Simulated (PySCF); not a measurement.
Donors bound to In(F)3. Isolated molecules, 0 K electronic values unless said otherwise. One relaxed conformer stands for each flexible species; it need not be the lowest. Strings in code marks are SMILES.

The numbers are results of B3LYP-D3(BJ)/def2-TZVP // PBE0-D4/def2-SVP (PySCF 2.14.0), not measurements. All candidates: neutral, multiplicity 1. B3LYP has the VWN-RPA correlation part, as in Gaussian. Excitations are Tamm–Dancoff values on a coarser integration grid. The basis has no diffuse functions, so Rydberg states are missing or too high.

HOMO–LUMO gap: 6.58 eV
LUMO: -2.11 eV
T1 excitation (TDA): 5.28 eV

Q: Name which member has these values.
(A) `[F][In]([F])[F]`
(B) [In(F)3(CH3CN)]
(C) [In(F)3(N(CH3)3)]
(D) [In(F)3(O(CH3)2)]

A: C, [In(F)3(N(CH3)3)]. The others give [In(F)3(O(CH3)2)]: 6.78 eV, -2.46 eV, 5.64 eV; `[F][In]([F])[F]`: 6.91 eV, -3.97 eV, 5.06 eV; [In(F)3(CH3CN)]: 7.62 eV, -1.89 eV, 5.82 eV
